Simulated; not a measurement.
Species: the curium ion Cm2+. Configuration: [Rn] 5f8 (the NIST ground configuration).

Calculated with a radial shooting solver on a logarithmic mesh with Libxc functionals: non-relativistic Kohn-Sham, PBEsol, spin-unpolarised, spherical densities, point nucleus; relativity is left out, which matters for an element this heavy.

Energy parts (hartree):
total: -28391.2223
kinetic: 28385.2497
electron-nucleus: -67328.7035
Hartree: 11013.4181
exchange-correlation: -461.1866

Orbitals (lengths in bohr, moments of r in powers of bohr; <r^-3> diverges for s and p1/2):
orbital,occ.,eigenvalue (hartree),<1/r>,<r^2>,<r^-3>
1s,2,-4032.425,95.42,0.0003313,-
2s,2,-705.7511,22.67,0.005071,-
2p,6,-683.8885,22.72,0.003718,32130
3s,2,-180.5512,8.960,0.03036,-
3p,6,-169.7448,8.928,0.02763,7341
3d,10,-149.5357,8.885,0.02081,1343
4s,2,-46.75372,4.092,0.1345,-
4p,6,-41.68875,4.019,0.1343,1935
4d,10,-32.21887,3.875,0.1318,326.9
4f,14,-19.03157,3.655,0.1208,86.21
5s,2,-10.46380,1.926,0.5559,-
5p,6,-8.44901,1.837,0.6025,479.0
5d,10,-4.89945,1.637,0.7400,68.03
6s,2,-1.80087,0.8031,2.866,-
6p,6,-1.25415,0.7070,3.661,70.26
5f,8,-0.83452,1.149,1.619,9.380
6d,0,-0.50702,0.4803,7.893,4.987
7s,0,-0.45150,0.3205,16.83,-

The highest occupied level is 5f at -22.709 eV. Virial ratio -V/T = 2.00021.

Time and hardware: the run behind this needed 0.17 s (wall time) on one thread (processor not recorded).
